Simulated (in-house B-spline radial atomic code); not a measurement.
**RPA and G0W0 on BLYP: Fr+**

Configuration [Xe] 4f14 5d10 6s2 6p6, mean-field start BLYP. Computed with a B-spline radial code for spherical atoms: all electrons, scalar-relativistic (spin-free one-electron X2C), finite nucleus, each spin shell either full or empty, empty states to l = 9 with an (l + 1/2)⁻⁴ tail; G0W0 by contour deformation at full frequency.

Without the two-electron picture change, the correlation of inner shells comes somewhat too large for so heavy an element.

Spin-orbit coupling, left out, splits p levels strongly here.

Command:
```bash
python run_gw.py task.json out
```
Settings (radii: box in bohr, nucleus in fm):
```
Z                        87
electrons                86
configuration            [Xe] 4f14 5d10 6s2 6p6
hamiltonian              x2c
method                   b88,lyp
lmax                     9
rms_radius               5.6951
spin_polarised           False
box_radius               23.78
intervals                69
```

Run time, properties included: 9.8 s on 1 thread of Arm Neoverse N1, with other jobs on the host.

Energies (hartree):

```tsv
term	value
mean-field total	-24266.52653
Hartree-Fock functional on these orbitals	-24258.40210
direct second order	-8.7977
second-order exchange	2.1603
SOSEX correction	2.0374
```

Question: What is the RPA correlation energy, and what remains with SOSEX?

Answer: RPA gives -7.7371 hartree (-2.45 eV per electron); RPA + SOSEX gives -5.6997, and the second-order doubles -6.6374 hartree (no singles). RPA lacks exchange-type terms and so overcorrelates at short range.

Quasi-particle levels (eV):

```json
{"level": "6p", "occupied": "yes", "mean field": "-17.268", "Σx - vxc": "-4.52", "Σc": "?", "QP weight": "?", "G0W0": "?"}
{"level": "7s", "occupied": "no", "mean field": "-6.024", "Σx - vxc": "2.91", "Σc": "-0.98", "QP weight": "0.966", "G0W0": "-4.085"}
```

G0W0 = mean field + (Σx - vxc) + Σc, with Σc (partial-wave tail included) taken at the quasi-particle energy. Only the outer levels were computed. Levels of low weight are left out.

Question: Where does G0W0 put 6p?

Answer: At -22.255 eV, with Σc = -0.46 eV and a quasi-particle weight of 0.895. The tabulated removal energy is 22.4 ± 1.9 eV (NIST, semi-empirical); the calculation leaves out spin-orbit coupling, Breit and QED terms, and what these don't explain is the method's own error.
